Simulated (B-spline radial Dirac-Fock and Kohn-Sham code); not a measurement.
**Elastic scattering of 376 eV electrons by the free lawrencium atom**

The computed values come from an atomic code on a B-spline grid: relativistic (Dirac) partial waves in the static field of the Dirac-Fock atom with Furness-McCarthy exchange, without polarisation or absorption potentials.

Input file task.json (cfg lists n, l and occupation; rrms is the nuclear radius in fm):

```json
{"items": [{
  "Z": 103,
  "q": 0,
  "cfg": [[1, 0, 2], [2, 0, 2], [2, 1, 6], [3, 0, 2], [3, 1, 6], [3, 2, 10], [4, 0, 2], [4, 1, 6], [4, 2, 10], [4, 3, 14], [5, 0, 2], [5, 1, 6], [5, 2, 10], [5, 3, 14], [6, 0, 2], [6, 1, 6], [7, 0, 2], [7, 1, 1]],
  "A": 266,
  "rrms": 5.9465,
  "do": "elastic",
  "energies": [[376.0, 0]],
  "theta": [0, 10, 20, 30, 40, 50, 60, 70, 80, 90, 100, 110, 120, 130, 140, 150, 160, 170, 180]
}]}
```

Command: `python xray2_run.py task.json out`

```tsv
θ (°)	dσ/dΩ (a₀²/sr)	Sherman function
0	293	0.000
10	24.4	-0.014
20	3.75	0.023
30	3.13	0.100
40	0.709	0.233
50	0.126	-0.585
60	1.03	-0.141
70	1.01	-0.064
80	0.248	0.053
90	0.0380	0.290
100	0.250	-0.126
110	0.197	-0.269
120	0.0902	-0.416
130	0.250	-0.033
140	0.275	0.033
150	0.0287	0.198
160	0.208	-0.031
170	1.05	-0.009
180	1.57	0.000
```

The total elastic cross section is 17.7 a₀², the first transport cross section 4.02 a₀² and the second, weighted with (3/2) sin²θ, 5.54 a₀². The mean deflection is ⟨1 − cos θ⟩ = 0.227, and 7.4 % of the collisions scatter beyond 90°.

On this grid of angles the cross section has minima near 50°, 90°, 120°, 150°, from interference among the few low partial waves with large phase shifts.

Phase shifts modulo π (rad) for κ = −1 to −5: -1.469, -0.886, -0.243, 0.094, 0.146.
